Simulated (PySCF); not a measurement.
A GIAO shielding run with PySCF (density fitting, non-relativistic, gas phase) on SMILES N([SiH2]C)([SiH3])[SiH2]C, C2H13NSi3:

```
{"job": {"kind": "nmr", "xc": "PBE0", "basis": "pcSseg-1"}, "charge": 0, "multiplicity": 1}
C     -2.150110    -1.775041     0.580137
Si    -1.886125    -0.045090    -0.132052
N     -0.214496     0.451889    -0.017086
Si     0.195883     2.089517    -0.460180
Si     1.017059    -0.686267     0.473657
C      2.737584     0.095500     0.424252
H     -3.194064    -2.059550     0.496610
H     -1.560799    -2.518540     0.054622
H     -1.876984    -1.821520     1.628859
H     -2.697748     0.919979     0.621549
H     -2.277069    -0.031305    -1.549953
H      0.814158     2.757284     0.688297
H     -1.041609     2.770372    -0.833548
H      1.115277     2.072507    -1.600988
H      0.728013    -1.129268     1.846233
H      0.989120    -1.836017    -0.443503
H      2.997279     0.427348    -0.575328
H      3.485758    -0.625771     0.736816
H      2.809070     0.953223     1.084472
```

Hardware: 1 thread of an Arm Neoverse V1, shared host. The job also computes population analyses, field gradients.

(1) How large is the calculation?

(2) How long does it take?

## Answers

(1) 74 electrons, 188 basis functions and 1043 auxiliary functions.

(2) 30 s of wall time, with 12 SCF cycles and 4 response iterations. Times on a shared host scatter by some tens of per cent.
